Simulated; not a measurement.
All-electron atom: Rn7+ in [Xe] 4f14 5d10 6s1 (the NIST ground configuration). Method: scalar-relativistic Kohn-Sham, PBE, spin-polarised, spherical densities, finite nucleus; open shells are filled with parallel spins first (spin-orbit coupling, left out, can overturn this in heavy ions); Fermi nuclear charge, rms radius 5.6915 fm; computed with a radial shooting solver on a logarithmic mesh with Libxc functionals.

Normalised radial functions P(r) = r R(r), r in bohr:

r	5p up	5p down
0.002842	0.0204	0.0204
0.003283	0.0256	0.0256
0.003791	0.0321	0.0322
0.004378	0.0402	0.0403
0.005056	0.0502	0.0502
0.005839	0.0624	0.0625
0.006744	0.0772	0.0773
0.007788	0.0951	0.0952
0.008995	0.1163	0.1164
0.01039	0.1410	0.1412
0.012	0.1694	0.1696
0.01385	0.2011	0.2013
0.016	0.2353	0.2355
0.01848	0.2705	0.2708
0.02134	0.3045	0.3048
0.02465	0.3336	0.3339
0.02846	0.3532	0.3536
0.03287	0.3576	0.3580
0.03796	0.3402	0.3405
0.04384	0.2947	0.2950
0.05063	0.2164	0.2167
0.05895	0.0972	0.0973
0.06808	-0.0450	-0.0451
0.07862	-0.2019	-0.2021
0.0908	-0.3507	-0.3511
0.1049	-0.4610	-0.4615
0.1211	-0.4994	-0.4999
0.1399	-0.4387	-0.4392
0.1615	-0.2690	-0.2693
0.1865	-0.0081	-0.0081
0.2154	0.2943	0.2947
0.2488	0.5625	0.5631
0.2873	0.7131	0.7139
0.3318	0.6818	0.6825
0.3832	0.4491	0.4495
0.4426	0.0528	0.0527
0.5111	-0.4202	-0.4209
0.5903	-0.8597	-0.8608
0.6817	-1.1674	-1.1689
0.7873	-1.2868	-1.2885
0.9093	-1.2179	-1.2191
1.05	-1.0111	-1.0111
1.213	-0.7419	-0.7402
1.401	-0.4808	-0.4778
1.617	-0.2731	-0.2702
1.868	-0.1343	-0.1325
2.157	-0.0562	-0.0553
2.491	-0.0196	-0.0193
2.877	-0.0056	-0.0054
3.323	-0.0012	-0.0012
3.838	-0.0002	-0.0002
4.432	0.0000	0.0000
5.119	0.0000	0.0000

5p up: eigenvalue -213.64 eV, 3 radial nodes at r = 0.0652, 0.187, 0.450 bohr, <r> = 0.866 bohr, 90 % of the charge inside 1.24 bohr. 5p down: eigenvalue -213.43 eV, 3 radial nodes at r = 0.0652, 0.187, 0.450 bohr, <r> = 0.865 bohr, 90 % of the charge inside 1.24 bohr.

The calculation behind this took 0.26 s on one thread (processor not recorded).
